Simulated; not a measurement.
# Molecular dynamics of F3GeHO

Input file:

```yaml
crystal:
  periodic: [false, false, false]
  atoms:
    - { symbol: Ge, position_ang: [-0.024848, 0.020655, -0.016756] }
    - { symbol: F, position_ang: [0.008918, -0.02899, 1.711711] }
    - { symbol: F, position_ang: [1.612784, 0.025725, -0.554439] }
    - { symbol: O, position_ang: [-0.839539, 1.444471, -0.643073] }
    - { symbol: H, position_ang: [-1.788472, 1.259886, -0.789379] }
    - { symbol: F, position_ang: [-0.801144, -1.434747, -0.548064] }
basis:
  gaussian: { orbitals: def2-SVP }
hamiltonian:
  xc: pbe
md:
  timestep: 0.5
  n_steps: 150
  ensemble: nve
  temperature: 1000.0
  initial_velocities: maxwell_boltzmann
  seed: 627864
```

Run as:

```bash
$ dft run input.yaml --threads 1 --pin off --max-ram 2048MiB --backend cpu --events-out ev --progress --plain --runs-dir out
```

It starts from a relaxed structure.

Output, in part (one step line in 6, the closing report, with atoms numbered from 0):

```
md step     0: t =     0.00 fs  T =  1000.0 K  F+E_penalty+E_count = -66702.16777690 eV  E_kin = 0.517040 eV  conserved = -66701.65073690 eV  (27 SCF iters)
md step     6: t =     3.00 fs  T =   849.9 K  F+E_penalty+E_count = -66702.08985503 eV  E_kin = 0.439439 eV  conserved = -66701.65041568 eV  (25 SCF iters)
md step    12: t =     6.00 fs  T =   490.9 K  F+E_penalty+E_count = -66701.90364717 eV  E_kin = 0.253840 eV  conserved = -66701.64980674 eV  (27 SCF iters)
md step    18: t =     9.00 fs  T =   326.2 K  F+E_penalty+E_count = -66701.81889182 eV  E_kin = 0.168669 eV  conserved = -66701.65022270 eV  (27 SCF iters)
md step    24: t =    12.00 fs  T =   373.9 K  F+E_penalty+E_count = -66701.84339432 eV  E_kin = 0.193346 eV  conserved = -66701.65004882 eV  (27 SCF iters)
md step    30: t =    15.00 fs  T =   549.1 K  F+E_penalty+E_count = -66701.93391520 eV  E_kin = 0.283890 eV  conserved = -66701.65002499 eV  (27 SCF iters)
md step    36: t =    18.00 fs  T =   763.9 K  F+E_penalty+E_count = -66702.04566909 eV  E_kin = 0.394983 eV  conserved = -66701.65068634 eV  (26 SCF iters)
md step    42: t =    21.00 fs  T =   750.6 K  F+E_penalty+E_count = -66702.03818854 eV  E_kin = 0.388113 eV  conserved = -66701.65007524 eV  (28 SCF iters)
md step    48: t =    24.00 fs  T =   617.8 K  F+E_penalty+E_count = -66701.96935903 eV  E_kin = 0.319407 eV  conserved = -66701.64995242 eV  (26 SCF iters)
md step    54: t =    27.00 fs  T =   523.4 K  F+E_penalty+E_count = -66701.92115988 eV  E_kin = 0.270607 eV  conserved = -66701.65055275 eV  (26 SCF iters)
md step    60: t =    30.00 fs  T =   376.4 K  F+E_penalty+E_count = -66701.84470560 eV  E_kin = 0.194627 eV  conserved = -66701.65007821 eV  (26 SCF iters)
md step    66: t =    33.00 fs  T =   279.2 K  F+E_penalty+E_count = -66701.79414067 eV  E_kin = 0.144358 eV  conserved = -66701.64978317 eV  (25 SCF iters)
md step    72: t =    36.00 fs  T =   358.5 K  F+E_penalty+E_count = -66701.83582279 eV  E_kin = 0.185353 eV  conserved = -66701.65047011 eV  (26 SCF iters)
md step    78: t =    39.00 fs  T =   430.6 K  F+E_penalty+E_count = -66701.87287167 eV  E_kin = 0.222650 eV  conserved = -66701.65022121 eV  (26 SCF iters)
md step    84: t =    42.00 fs  T =   471.9 K  F+E_penalty+E_count = -66701.89388339 eV  E_kin = 0.243966 eV  conserved = -66701.64991709 eV  (26 SCF iters)
md step    90: t =    45.00 fs  T =   567.1 K  F+E_penalty+E_count = -66701.94379761 eV  E_kin = 0.293216 eV  conserved = -66701.65058120 eV  (25 SCF iters)
md step    96: t =    48.00 fs  T =   553.9 K  F+E_penalty+E_count = -66701.93655916 eV  E_kin = 0.286366 eV  conserved = -66701.65019315 eV  (26 SCF iters)
md step   102: t =    51.00 fs  T =   488.6 K  F+E_penalty+E_count = -66701.90265025 eV  E_kin = 0.252643 eV  conserved = -66701.65000762 eV  (27 SCF iters)
md step   108: t =    54.00 fs  T =   444.3 K  F+E_penalty+E_count = -66701.88020901 eV  E_kin = 0.229705 eV  conserved = -66701.65050429 eV  (27 SCF iters)
md step   114: t =    57.00 fs  T =   355.3 K  F+E_penalty+E_count = -66701.83364936 eV  E_kin = 0.183714 eV  conserved = -66701.64993497 eV  (26 SCF iters)
md step   120: t =    60.00 fs  T =   353.6 K  F+E_penalty+E_count = -66701.83266131 eV  E_kin = 0.182804 eV  conserved = -66701.64985712 eV  (26 SCF iters)
md step   126: t =    63.00 fs  T =   489.4 K  F+E_penalty+E_count = -66701.90360484 eV  E_kin = 0.253055 eV  conserved = -66701.65055006 eV  (26 SCF iters)
md step   132: t =    66.00 fs  T =   583.7 K  F+E_penalty+E_count = -66701.95190919 eV  E_kin = 0.301786 eV  conserved = -66701.65012300 eV  (26 SCF iters)
md step   138: t =    69.00 fs  T =   665.4 K  F+E_penalty+E_count = -66701.99396841 eV  E_kin = 0.344014 eV  conserved = -66701.64995473 eV  (26 SCF iters)
md step   144: t =    72.00 fs  T =   736.8 K  F+E_penalty+E_count = -66702.03158437 eV  E_kin = 0.380960 eV  conserved = -66701.65062415 eV  (25 SCF iters)
md step   150: t =    75.00 fs  T =   638.7 K  F+E_penalty+E_count = -66701.98049562 eV  E_kin = 0.330238 eV  conserved = -66701.65025758 eV  (28 SCF iters)
Total energy: -66701.98052356 eV, -2451.2525720147 hartree
Atom 0 at    -0.034148     0.022061    -0.040461 Å, force     0.326068    -1.232654     2.703164 eV/Å
Atom 1 at    -0.058746    -0.010465     1.793197 Å, force     0.086028     0.136111    -2.244589 eV/Å
Atom 2 at     1.590541     0.027631    -0.588141 Å, force     0.468053    -0.100873    -0.030859 eV/Å
Atom 3 at    -0.837646     1.407890    -0.646092 Å, force    -0.672509     0.292402    -0.950216 eV/Å
Atom 4 at    -0.852715     2.078022     0.039392 Å, force    -0.143689     0.817380     0.612164 eV/Å
Atom 5 at    -0.726926    -1.473155    -0.546655 Å, force    -0.063951     0.087634    -0.089663 eV/Å
Dipole moment:    -0.142350     0.440151     0.040787 e Å
```

The run went to its last step. The conserved energy stayed within 0.2 meV per atom of its start (net change 0.08 meV per atom), so the integration is sound. Over the second half the temperature averaged 0.52 of the 1000 K drawn at the start: a run that starts near a minimum puts about half its kinetic energy into the potential. A run of 0.075 ps of so small a system gives no equilibrium averages.

The same pairs are bonded in the first frame and the last. Pairs count as bonded within 1.25 times the sum of covalent radii (0.12 Å more for H–H).

Last frame:

```xyz
6
Properties=species:S:1:pos:R:3
Ge -0.034 0.022 -0.041
F -0.059 -0.011 1.793
F 1.591 0.028 -0.588
O -0.838 1.408 -0.646
H -0.853 2.078 0.039
F -0.727 -1.473 -0.547
```

The run took 6.1 min on 1 thread of Arm Neoverse V1, on a shared host, peak memory 0.12 GiB.
